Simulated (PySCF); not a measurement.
NMR problem set

Gas phase, relativity neglected, one conformer, one averaged value for each set of equivalent atoms. Geometry from GFN2-xTB; B3LYP/pcJ-1 coupling constants; GIAO PBE0/pcSseg-1 shieldings; PySCF.

Referencing at the same level of theory: ¹H and ¹³C vs TMS. Multiplet labels drop J under 1 Hz and among equivalent protons, and merge close values. Unscaled 3J(H,H) run several per cent high. Where no couplings were computed, multiplicities follow the n + 1 count of equivalent neighbours, and m marks all less simple cases (inequivalent or close neighbours, rings, F or P nearby). Shifts are as computed. Against solution values, carbons near 30 ppm lie about +3 ppm off and those near 130 ppm about +5 ppm. Of 1211 compounds with measured shifts, 218 miss one by over three times the rms of a fit or turn the order of signals round; such compounds aren't used in these exercises.

Task: C₃H₃N₃. ¹H NMR (400 MHz, computed): δ 10.13 (d, J = 2.4 Hz, 1H), 9.73 (t, J = 2.5 Hz, 1H), 8.72 (d, J = 2.6 Hz, 1H). ¹³C{¹H} NMR (computed): δ 164.0, 157.9, 153.5. Identify the compound.

Result: SMILES N1=NC=CN=C1. The formula gives 4 degrees of unsaturation (1 ring in the answer). 3 carbon signals for 3 carbons: no two carbons are equivalent. Carbon types of the structure: 3 × CH, which accounts for all hydrogens. δC 164.0: aromatic CH between two ring heteroatoms. δC 157.9, 153.5: aromatic CH next to a ring nitrogen; the adjacent pyridine-type nitrogen withdraws density from it. δH 10.13: hydrogen on an aromatic CH between two ring heteroatoms; it sits in the deshielding region of the aromatic ring current. δH 9.73, 8.72: hydrogen on an aromatic CH next to a ring nitrogen; ring current plus the neighbouring ring nitrogen.

The data come from this structure; uniqueness wasn't tested.

Task: C₈H₉N. ¹H NMR (500 MHz, computed): δ 7.50 (m, 2H), 7.10 (t, 1H), 7.09 (d, 2H), 1.96 (s, 4H). ¹³C{¹H} NMR (computed): δ 158.7 (C), 134.5 (CH), 125.4 (CH), 123.6 (CH), 27.3 (CH2). Identify the compound.

Result: `c1ccc(N2CC2)cc1`. Rings plus π bonds: 5 (2 rings in the answer). 5 carbon signals for 8 carbons: some carbons are equivalent by symmetry or fast rotation. Carbon types of the structure: 1 × C, 5 × CH, 2 × CH2, which accounts for all hydrogens. δC 158.7: aromatic carbon bearing nitrogen; an ipso carbon deshielded by its heteroatom. δC 134.5, 125.4, 123.6: aromatic CH. δC 27.3: aziridine ring carbon; pulled downfield by the heteroatom. δH 7.50, 7.10, 7.09: hydrogen on an aromatic CH; aromatic region.

This is the structure that produced the data.

Wall-clock times: PBE0/pcSseg-1 NMR shielding (2 runs, 9 to 18 atoms), 10 to 29 s each; B3LYP/pcJ-1 indirect spin-spin coupling (9 atoms), 30 s. They ran on one thread (processor not recorded). The times give a sense of scale, and aren't a controlled comparison.
